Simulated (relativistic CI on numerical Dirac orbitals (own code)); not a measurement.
## Level scheme of Ds XLII

Method of calculation: Dirac-Coulomb-Breit CI, separate exchange-only KLI orbitals for each configuration, QED by a radiative potential, unscaled Slater integrals (own radial code, finite nucleus).

CI space (outside the closed core [Kr] 4d10 4f14): 5s²5p⁶5d, 5s²5p⁶5f, 5s²5p⁵5d², 5s²5p⁶5g, 5s²5p⁵5d5f, 5s²5p⁶6s, 5s5p⁶5d², 5s²5p⁵5d5g, 5s²5p⁶6p, 5s5p⁶5d5f, 5s²5p⁶6d, 5s²5p⁵5d6s, 5p⁶5d³, 5p⁵5d⁴, 5p⁵5d³5f. Double excitations out of closed p, d and f shells are left out; levels of such configurations are missing from the list, as are those of other unlisted configurations, and high levels can miss mixing partners. These lack a partner that the ground configuration has and come out too high: 5s²5p⁵5d5g, 5s²5p⁵5d6s.

The lowest level is 5s²5p⁶5d ²D3/2, with 100 % of that term; Hund's rules for 5s²5p⁶5d give ²D with J = 3/2, in agreement.

| No. | Configuration | Term | J | E (cm⁻¹) | % | Lifetime (s) | jj configuration (%) |
| --- | --- | --- | --- | --- | --- | --- | --- |
| 1 | 5s²5p⁶5d | ²D | 3/2 | 0 | 100 |  | 5d3/2 (100) |
| 2 | 5s²5p⁶5d | ²D | 5/2 | 302022 | 100 | 3.39e-06 | 5d5/2 (100) |
| 3 | 5p⁵5d²(3F) | ⁴D° | 3/2 | 1264982 | 37 | 1.86e-10 | 5p3/2^3 5d3/2^2 (99) |
| 4 | 5p⁵5d²(3F) | ⁴D° | 1/2 | 1276579 | 81 | 4.01e-11 | 5p3/2^3 5d3/2^2 (95) |
| 5 | 5p⁵5d²(3F) | ⁴F° | 5/2 | 1291638 | 33 | 6.11e-11 | 5p3/2^3 5d3/2^2 (98) |
| 6 | 5p⁵5d²(3F) | ²G° | 7/2 | 1300749 | 34 | 1.15e-08 | 5p3/2^3 5d3/2^2 (100) |
| 7 | 5p⁵5d²(1S) | ²P° | 3/2 | 1356820 | 33 | 2.60e-10 | 5p3/2^3 5d3/2^2 (98) |
| 8 | 5p⁵5d²(3F) | ⁴D° | 5/2 | 1546215 | 47 | 1.29e-09 | 5p3/2^3 5d3/2 5d5/2 (99) |
| 9 | 5p⁵5d²(3F) | ⁴G° | 9/2 | 1568456 | 69 | 2.88e-06 | 5p3/2^3 5d3/2 5d5/2 (100) |
| 10 | 5p⁵5d²(3F) | ⁴F° | 7/2 | 1574093 | 41 | 6.00e-11 | 5p3/2^3 5d3/2 5d5/2 (98) |
| 11 | 5p⁵5d²(3F) | ⁴D° | 3/2 | 1588822 | 46 | 3.62e-11 | 5p3/2^3 5d3/2 5d5/2 (97) |
| 12 | 5p⁵5d²(3P) | ⁴P° | 5/2 | 1590875 | 36 | 6.79e-11 | 5p3/2^3 5d3/2 5d5/2 (99) |
| 13 | 5p⁵5d²(1G) | ²H° | 11/2 | 1598926 | 72 | 1.05e-03 | 5p3/2^3 5d3/2 5d5/2 (99) |
| 14 | 5p⁵5d²(3F) | ²G° | 7/2 | 1604343 | 45 | 2.42e-09 | 5p3/2^3 5d3/2 5d5/2 (99) |
| 15 | 5p⁵5d²(3P) | ²S° | 1/2 | 1617986 | 35 | 4.36e-08 | 5p3/2^3 5d3/2 5d5/2 (99) |
| 16 | 5p⁵5d²(1G) | ²F° | 7/2 | 1635921 | 32 | 2.30e-10 | 5p3/2^3 5d3/2 5d5/2 (99) |
| 17 | 5p⁵5d²(3P) | ⁴D° | 5/2 | 1639074 | 45 | 1.53e-10 | 5p3/2^3 5d3/2 5d5/2 (99) |
| 18 | 5p⁵5d²(3P) | ⁴S° | 3/2 | 1647818 | 36 | 1.74e-10 | 5p3/2^3 5d3/2 5d5/2 (99) |
| 19 | 5p⁵5d²(1G) | ²G° | 9/2 | 1654564 | 64 | 4.18e-05 | 5p3/2^3 5d3/2 5d5/2 (99) |
| 20 | 5p⁵5d²(1G) | ²F° | 5/2 | 1712902 | 68 | 1.24e-12 | 5p3/2^3 5d3/2 5d5/2 (78) |
| 21 | 5p⁵5d²(3F) | ²D° | 3/2 | 1751397 | 45 | 5.12e-13 | 5p3/2^3 5d3/2 5d5/2 (97) |
| 22 | 5p⁵5d²(3P) | ²P° | 1/2 | 1792209 | 75 | 4.37e-13 | 5p3/2^3 5d3/2 5d5/2 (93) |
| 23 | 5p⁵5d²(3F) | ⁴G° | 11/2 | 1868786 | 72 | 1.97e-06 | 5p3/2^3 5d5/2^2 (99) |
| 24 | 5p⁵5d²(1D) | ²D° | 5/2 | 1887703 | 53 | 2.51e-09 | 5p3/2^3 5d5/2^2 (100) |
| 25 | 5p⁵5d²(1D) | ²F° | 7/2 | 1888480 | 44 | 2.71e-11 | 5p3/2^3 5d5/2^2 (85) |
| 26 | 5p⁵5d²(3F) | ⁴F° | 9/2 | 1902530 | 49 | 1.61e-06 | 5p3/2^3 5d5/2^2 (99) |
| 27 | 5p⁵5d²(1D) | ²P° | 1/2 | 1929962 | 59 | 3.02e-11 | 5p3/2^3 5d5/2^2 (99) |
| 28 | 5p⁵5d²(3F) | ²F° | 7/2 | 1964589 | 40 | 2.86e-11 | 5p3/2^3 5d5/2^2 (82) |
| 29 | 5p⁵5d²(1S) | ²P° | 3/2 | 1995850 | 57 | 1.46e-07 | 5p3/2^3 5d5/2^2 (99) |
| 30 | 5s²5p⁶5f | ²F° | 5/2 | 2024436 | 69 | 2.68e-13 | 5f5/2 (69) |

Energies count from the lowest computed level; ° marks odd parity; lifetimes are radiative, by E1, M1, E2, M2, E3 decay to levels of this space only. Percentages are summed over parent terms; the parents shown are those of the largest component, closed shells are left out there. Filled j subshells are mostly left out of the jj labels.

The mean weight of the leading LS term, summed over parents, in these 30 levels is 54 %, and that of the leading jj configuration (from the same eigenvectors) 96 %, so jj coupling describes them better and the LS labels are nominal.

At this charge energies of transitions that change n are usually good to better than 1 %, and those within a shell (Δn = 0) to a few per cent.

LS names give the leading component of a level, which can be under half, so a name can repeat, a term be missing and a line seem to break the LS rules.

Timing: the calculation behind this needed 1.7 s on one thread of Arm Neoverse V2. The host was shared, so the time is rough.
